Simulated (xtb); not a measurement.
F4Ta (SMILES [F][Ta+]([F])([F])[F]), charge +1, singlet, geometry from GFN2-xTB (such geometries of metal compounds can be far from the true shape) (the multiplicity is a formal guess), atoms displaced at random by about 0.06 Å a coordinate; GFN2-xTB in xtb.

A correct input:

Input for xtb:
```
$ xtb mol.xyz --gfn 2 --chrg 1 --uhf 0 --ohess --json

# file mol.xyz
5

Ta     0.05412416     0.07962871    -0.00469923
F      1.15823736     0.87338468    -1.03562358
F      0.82527332    -1.08177319     1.15422265
F     -1.16290341    -0.92063267    -1.01290777
F     -0.91453679     1.26298133     1.04065639
```

It converges to -20.60884 Eh.

Edit:
```diff
-$ xtb mol.xyz --gfn 2 --chrg 1 --uhf 0 --ohess --json
+$ xtb mol.xyz --gfn 2 --chrg 1 --uhf 0 --ohess --solvent --json
```

**Question.** Predict the outcome of the edited job.

**Answer.** An option is misspelt. The program ignores the option; the run is otherwise unchanged.

Edit:
```diff
-$ xtb mol.xyz --gfn 2 --chrg 1 --uhf 0 --ohess --json
+$ xtb mol.xyz --gfn 2 --chrg 1 --uhf 0 --hess --json
```

**Question.** What does the program do after this edit?

**Answer.** --hess was run on a geometry that wasn't optimised. The run ends without an error, but with the wrong result: -20.60306 Eh against -20.60884 Eh for the correct input (3.63 kcal/mol). Signs: gap 5.64 eV in place of 6.29 eV; gradient norm 0.064 Eh/bohr in place of 0.000 Eh/bohr.

Edit:
```diff
-$ xtb mol.xyz --gfn 2 --chrg 1 --uhf 0 --ohess --json
+$ xtb mol.xyz --gfn 3 --chrg 1 --uhf 0 --ohess --json
```

**Question.** What happens when this is run?

**Answer.** --gfn 3 names no method. The program accepts it and gives the same energy as the correct input, -20.60884 Eh, so here the slip does no harm.
